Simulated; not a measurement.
`c1cc2sc(-c3cc4sc(-c5cc6sc(-c7cc8sccc8s7)cc6s5)cc4s3)cc2s1` with charge +1. Total charge 1; doublet. Geometry r2SCAN-D4/def2-SVP, that of the neutral singlet; atoms count from 1.

```xyz
42

C    10.0001   -1.9252    5.0630
C     9.7840   -1.6316    3.7361
C     8.3990   -1.4561    3.4760
S     7.4474   -1.0828    2.0747
C     5.9566   -1.1469    3.0154
C     4.6945   -0.9030    2.3701
C     4.4499   -0.6074    1.0335
C     3.0729   -0.4339    0.7811
S     2.1212   -0.0622   -0.6212
C     0.6303   -0.1232    0.3207
C    -0.6299    0.1203   -0.3226
C    -0.8752    0.4194   -1.6593
C    -2.2519    0.5919   -1.9110
S    -3.2042    0.9670   -3.3121
C    -4.6944    0.9016   -2.3709
C    -5.9566    1.1466   -3.0156
C    -6.2005    1.4413   -4.3507
C    -7.5810    1.6172   -4.6029
S    -8.5397    1.9895   -6.0007
C   -10.0005    1.9291   -5.0606
C    -9.7837    1.6382   -3.7333
C    -8.3988    1.4603   -3.4742
S    -7.4464    1.0884   -2.0730
C    -4.4498    0.6023   -1.0351
C    -3.0727    0.4292   -0.7829
S    -2.1211    0.0547    0.6186
C     0.8757   -0.4191    1.6581
C     2.2522   -0.5926    1.9098
S     3.2045   -0.9641    3.3119
C     6.1998   -1.4441    4.3501
C     7.5803   -1.6176    4.6034
S     8.5383   -1.9910    6.0013
H    10.9554   -2.1108    5.5547
H    10.5849   -1.5495    2.9998
H     5.2422   -0.5248    0.2874
H    -0.0828    0.5055   -2.4050
H    -5.4085    1.5223   -5.0975
H   -10.9559    2.1158   -5.5518
H   -10.5839    1.5596   -2.9958
H    -5.2422    0.5164   -0.2895
H     0.0835   -0.5016    2.4045
H     5.4071   -1.5291    5.0958
```

Single mean-field runs in def2-SVP are fitted with def2-universal-jkfit.

Estimate the Mulliken populations of the heavy atoms from the PBE0/def2-SVP orbitals of the program.


| atom | charge (e) | spin (α − β) |
| --- | --- | --- |
| C1 | -0.09 | 0.10 |
| C2 | 0.01 | -0.04 |
| C3 | -0.06 | 0.08 |
| S4 | 0.18 | -0.01 |
| C5 | -0.10 | -0.01 |
| C6 | -0.07 | 0.13 |
| C7 | -0.01 | -0.02 |
| C8 | -0.04 | 0.09 |
| S9 | 0.20 | -0.03 |
| C10 | -0.09 | 0.07 |
| C11 | -0.09 | 0.07 |
| C12 | 0.00 | 0.05 |
| C13 | -0.05 | 0.05 |
| S14 | 0.20 | -0.03 |
| C15 | -0.07 | 0.13 |
| C16 | -0.10 | -0.01 |
| C17 | 0.00 | 0.10 |
| C18 | -0.09 | -0.01 |
| S19 | 0.18 | -0.01 |
| C20 | -0.09 | 0.10 |
| C21 | 0.01 | -0.04 |
| C22 | -0.06 | 0.08 |
| S23 | 0.18 | -0.01 |
| C24 | -0.01 | -0.02 |
| C25 | -0.04 | 0.09 |
| S26 | 0.20 | -0.03 |
| C27 | 0.00 | 0.05 |
| C28 | -0.05 | 0.05 |
| S29 | 0.20 | -0.03 |
| C30 | 0.00 | 0.10 |
| C31 | -0.09 | -0.01 |
| S32 | 0.18 | -0.01 |
Mulliken values depend strongly on the basis.

Where does the spin sit?

Summed by element: C 1.17, S -0.15, H -0.02, of 1 unpaired in all. Largest on single atoms: C6 0.13, C15 0.13, C20 0.10.

And the Mayer bond orders between heavy atoms (over 0.3)?

C1–C2 1.54 (1.38 Å); C1–S32 1.17 (1.74 Å); C2–C3 1.29 (1.42 Å); C3–S4 1.09 (1.73 Å); C3–C31 1.35 (1.40 Å); S4–C5 1.09 (1.76 Å); C5–C6 1.26 (1.44 Å); C5–C30 1.43 (1.39 Å); C6–C7 1.41 (1.39 Å); C6–S29 1.10 (1.76 Å); C7–C8 1.36 (1.41 Å); C8–S9 1.09 (1.73 Å); C8–C28 1.32 (1.40 Å); S9–C10 1.09 (1.76 Å); C10–C11 1.30 (1.44 Å); C10–C27 1.39 (1.39 Å); C11–C12 1.39 (1.39 Å); C11–S26 1.09 (1.76 Å); C12–C13 1.38 (1.41 Å); C13–S14 1.08 (1.74 Å); C13–C25 1.32 (1.40 Å); S14–C15 1.10 (1.76 Å); C15–C16 1.26 (1.44 Å); C15–C24 1.41 (1.39 Å); C16–C17 1.43 (1.39 Å); C16–S23 1.09 (1.76 Å); C17–C18 1.34 (1.41 Å); C18–S19 1.08 (1.74 Å); C18–C22 1.35 (1.40 Å); S19–C20 1.17 (1.74 Å); C20–C21 1.54 (1.38 Å); C21–C22 1.29 (1.42 Å); C22–S23 1.09 (1.73 Å); C24–C25 1.36 (1.41 Å); C25–S26 1.09 (1.73 Å); C27–C28 1.38 (1.41 Å); C28–S29 1.08 (1.74 Å); C30–C31 1.34 (1.41 Å); C31–S32 1.08 (1.74 Å).
